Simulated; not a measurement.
`[AlH2][S][AlH][SiH3]` + HBr → `[SiH3][AlH][Br]` + `[AlH2][SH]`  (ligand exchange at the Al–S bond)

Gas-phase electronic energies from the program, PBE0-D4/def2-TZVP geometries. CCSD(T)/CBS is the MP2 limit (def2-TZVPP, def2-QZVPP) plus CCSD(T) − MP2 in def2-TZVPP, frozen cores. This one scheme is used for every species. DFT in def2-TZVPP. B3LYP here is the variant with VWN-RPA as its local correlation; programs differ in this. HSE06 is defined as in plane-wave codes. For Br outer-core shells are correlated without core-valence functions, which leaves a few kJ/mol of doubt a bond. Scalar relativity is left out up to krypton. One conformer a species, not always the lowest. Close contacts that the SMILES don't draw, and that count in the energies: H···Al 2.01 Å in `[AlH2][S][AlH][SiH3]`.

`[AlH2][S][AlH][SiH3]`:

Cartesian coordinates in Å:
```
Al 0.141 0.760 1.550
S 0.612 -1.406 1.854
Al 0.752 -1.656 -0.278
Si -0.518 0.194 -1.289
H 1.279 1.607 0.832
H -0.970 1.405 2.471
H 1.407 -2.878 -1.033
H 0.140 1.247 -2.103
H -1.051 0.936 -0.055
H -1.792 -0.209 -1.948
```

HBr:

```xyz
2

Br    0.274    0.549    0.358
H    -0.274   -0.549   -0.358
```

`[SiH3][AlH][Br]`:

Cartesian coordinates in Å:
```
Si 0.247 1.081 -0.029
Al -0.072 -1.343 0.059
Br -2.203 -2.106 0.110
H -0.906 1.806 0.569
H 0.380 1.512 -1.450
H 1.489 1.492 0.683
H 1.065 -2.441 0.058
```

`[AlH2][SH]`:

```xyz
5

Al    0.461    0.202   -0.413
S    -1.470    0.247    0.599
H     0.727    1.339   -1.476
H     1.488   -0.943   -0.048
H    -1.207   -0.845    1.337
```

| level | ΔE (kJ/mol) | difference from CCSD(T)/CBS |
| --- | --- | --- |
| LDA (SPW92) | -16.3 | 22.3 |
| PBE-D4 | -26.7 | 11.9 |
| revPBE-D4 | -26.3 | 12.3 |
| BLYP-D4 | -41.9 | -3.3 |
| r2SCAN-D4 | -32.6 | 6.0 |
| B97M-V | -35.1 | 3.5 |
| PBE0-D4 | -30.0 | 8.6 |
| B3LYP-D4 | -43.5 | -4.9 |
| r2SCANh-D4 | -33.5 | 5.1 |
| r2SCAN0-D4 | -34.7 | 3.9 |
| HSE06-D4 | -30.3 | 8.3 |
| BHLYP-D4 | -46.8 | -8.2 |
| CAM-B3LYP-D4 | -47.1 | -8.5 |
| ωB97M-V | -37.2 | 1.4 |
| B2PLYP | -49.8 | -11.2 |
| PBE-QIDH | -35.9 | 2.7 |
| revPBE | -43.3 | -4.7 |
| BLYP | -58.1 | -19.5 |
| r2SCAN | -34.5 | 4.1 |
| B3LYP | -56.5 | -17.9 |
| r2SCANh | -35.5 | 3.1 |
| r2SCAN0 | -37.0 | 1.6 |
| BHLYP | -59.4 | -20.8 |
| CAM-B3LYP | -54.4 | -15.8 |
| LC-ωPBE | -37.5 | 1.1 |
| RPA@PBE/def2-TZVPP | -40.9 | -2.3 |
| HF/def2-SVP | -76.7 | -38.1 |
| MP2/def2-SVP | -45.3 | -6.7 |
| CCSD/def2-SVP | -49.2 | -10.6 |
| CCSD(T)/def2-SVP | -44.0 | -5.4 |
| HF/def2-TZVPP | -78.0 | -39.4 |
| MP2/def2-TZVPP | -37.8 | 0.8 |
| SCS-MP2/def2-TZVPP | -44.7 | -6.1 |
| CCSD/def2-TZVPP | -45.6 | -7.0 |
| CCSD(T)/def2-TZVPP | -38.8 | -0.2 |
| HF/def2-QZVPP | -77.6 | -39.0 |
| MP2/def2-QZVPP | -37.6 | 1.0 |
| SCS-MP2/def2-QZVPP | -44.5 | -5.9 |
| HF/CBS(def2) | -77.5 | -38.9 |
| CCSD/CBS(def2) | -45.4 | -6.8 |
| CCSD(T)/CBS | -38.6 | 0 |

Largest T1 diagnostic among the species: 0.013.

At CCSD(T), def2-SVP lies −5.4 kJ/mol from the extrapolated value and def2-TZVPP −0.2 kJ/mol. Leaving LDA and LC-ωPBE aside and taking each functional with its dispersion term where it has one, the values spread over 23.5 kJ/mol, from B2PLYP to revPBE-D4. LDA lies +18.4 kJ/mol from PBE without D4. In def2-TZVPP, CCSD(T) changes the Hartree–Fock value by +39.2 kJ/mol (the triples alone add +6.8 kJ/mol) and MP2 changes it by +40.2 kJ/mol.

CCSD(T)/CBS has its own doubt, a few kJ/mol and more with outer-core shells, so smaller differences from it don't rank the levels.

Wall-clock times of runs on species here (2 to 10 atoms): CCSD(T)/def2-SVP single point (4 runs), 0.45 to 4.2 s each; PBE-D4/def2-TZVPP single point (4 runs), 0.55 to 6 s each; CAM-B3LYP-D4/def2-TZVPP single point (4 runs), 0.53 to 9 s each; r2SCAN0-D4/def2-TZVPP single point (4 runs), 0.9 to 14 s each; PBE0-D4/def2-TZVP relaxation (4 runs), 2.5 s to 2.3 min each; PBE0-D4/def2-TZVP vibrational analysis (4 runs), 3.5 s to 4.4 min each. They ran on 2 threads of various AMD EPYC and Arm Neoverse processors (where recorded). Some hosts were shared, so the times are rough. The program was a development build.
